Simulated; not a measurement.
Species: Ce3+. Configuration: [Kr] 4d10 4f1 5s1.5 5p6 6p0.5 (fractional occupations, a model configuration).

Method: Dirac Kohn-Sham, PBEsol, spin-unpolarised, spherical densities, finite nucleus; open shells fill j = l - 1/2 first; Fermi nuclear charge, rms radius 4.8771 fm; computed with a radial shooting solver on a logarithmic mesh with Libxc functionals.

Energy parts (Ry):
| part | energy |
|---|---|
| total | -17718.3840 |
| kinetic | 19006.2838 |
| electron-nucleus | -43053.9394 |
| Hartree | 6740.9196 |
| exchange-correlation | -411.6480 |

Orbitals (lengths in bohr, moments of r in powers of bohr; <r^-3> diverges for s and p1/2):
[
 {"orbital": "1s1/2", "occ.": "2", "eigenvalue (Ry)": "-2957.636", "<r^-3>": "-", "<1/r>": "63.32", "<r>": "0.02458", "<r^4>": "1.778e-06"},
 {"orbital": "2s1/2", "occ.": "2", "eigenvalue (Ry)": "-475.1067", "<r^-3>": "-", "<1/r>": "14.93", "<r>": "0.1048", "<r^4>": "0.0002926"},
 {"orbital": "2p1/2", "occ.": "2", "eigenvalue (Ry)": "-448.7622", "<r^-3>": "-", "<1/r>": "14.91", "<r>": "0.08796", "<r^4>": "0.0001840"},
 {"orbital": "2p3/2", "occ.": "4", "eigenvalue (Ry)": "-415.9612", "<r^-3>": "7083", "<1/r>": "13.51", "<r>": "0.09417", "<r^4>": "0.0002294"},
 {"orbital": "3s1/2", "occ.": "2", "eigenvalue (Ry)": "-103.8774", "<r^-3>": "-", "<1/r>": "5.386", "<r>": "0.2784", "<r^4>": "0.01194"},
 {"orbital": "3p1/2", "occ.": "2", "eigenvalue (Ry)": "-92.71169", "<r^-3>": "-", "<1/r>": "5.300", "<r>": "0.2682", "<r^4>": "0.01111"},
 {"orbital": "3p3/2", "occ.": "4", "eigenvalue (Ry)": "-86.26646", "<r^-3>": "1429", "<1/r>": "4.950", "<r>": "0.2803", "<r^4>": "0.01312"},
 {"orbital": "3d3/2", "occ.": "4", "eigenvalue (Ry)": "-66.71820", "<r^-3>": "234.4", "<1/r>": "4.816", "<r>": "0.2514", "<r^4>": "0.01005"},
 {"orbital": "3d5/2", "occ.": "6", "eigenvalue (Ry)": "-65.33348", "<r^-3>": "213.2", "<1/r>": "4.727", "<r>": "0.2552", "<r^4>": "0.01058"},
 {"orbital": "4s1/2", "occ.": "2", "eigenvalue (Ry)": "-22.60692", "<r^-3>": "-", "<1/r>": "2.234", "<r>": "0.6373", "<r^4>": "0.3058"},
 {"orbital": "4p1/2", "occ.": "2", "eigenvalue (Ry)": "-18.45904", "<r^-3>": "-", "<1/r>": "2.131", "<r>": "0.6560", "<r^4>": "0.3585"},
 {"orbital": "4p3/2", "occ.": "4", "eigenvalue (Ry)": "-17.07038", "<r^-3>": "308.9", "<1/r>": "2.016", "<r>": "0.6833", "<r^4>": "0.4215"},
 {"orbital": "4d3/2", "occ.": "4", "eigenvalue (Ry)": "-10.25497", "<r^-3>": "42.07", "<1/r>": "1.798", "<r>": "0.7382", "<r^4>": "0.6484"},
 {"orbital": "4d5/2", "occ.": "6", "eigenvalue (Ry)": "-10.01143", "<r^-3>": "37.90", "<1/r>": "1.770", "<r>": "0.7478", "<r^4>": "0.6827"},
 {"orbital": "5s1/2", "occ.": "1.5", "eigenvalue (Ry)": "-4.90018", "<r^-3>": "-", "<1/r>": "0.8934", "<r>": "1.491", "<r^4>": "8.927"},
 {"orbital": "5p1/2", "occ.": "2", "eigenvalue (Ry)": "-3.72956", "<r^-3>": "-", "<1/r>": "0.8007", "<r>": "1.646", "<r^4>": "13.71"},
 {"orbital": "5p3/2", "occ.": "4", "eigenvalue (Ry)": "-3.50864", "<r^-3>": "49.06", "<1/r>": "0.7627", "<r>": "1.715", "<r^4>": "16.12"},
 {"orbital": "4f5/2", "occ.": "1", "eigenvalue (Ry)": "-2.38041", "<r^-3>": "4.546", "<1/r>": "1.253", "<r>": "1.033", "<r^4>": "4.329"},
 {"orbital": "4f7/2", "occ.": "0", "eigenvalue (Ry)": "-2.35456", "<r^-3>": "4.430", "<1/r>": "1.244", "<r>": "1.041", "<r^4>": "4.475"},
 {"orbital": "6p1/2", "occ.": "0.5", "eigenvalue (Ry)": "-1.30183", "<r^-3>": "-", "<1/r>": "0.3381", "<r>": "3.808", "<r^4>": "363.2"},
 {"orbital": "6p3/2", "occ.": "0", "eigenvalue (Ry)": "-1.25813", "<r^-3>": "9.815", "<1/r>": "0.3265", "<r>": "3.930", "<r^4>": "410.2"}
]

The highest occupied level is 6p1/2 at -17.712 eV. The configuration is held as typed, so some empty levels lie below it. The density falls to 0.001 e/bohr^3 at r = 4.00 bohr. Summed over all electrons, <r^2> = 44.46 bohr^2, which gives a Langevin (diamagnetic) susceptibility term of -35.2 x 10^-6 cm^3/mol.

Run time: the calculation behind this took 0.2 s of wall time on one thread of Arm Neoverse N1. The host was shared with other jobs.
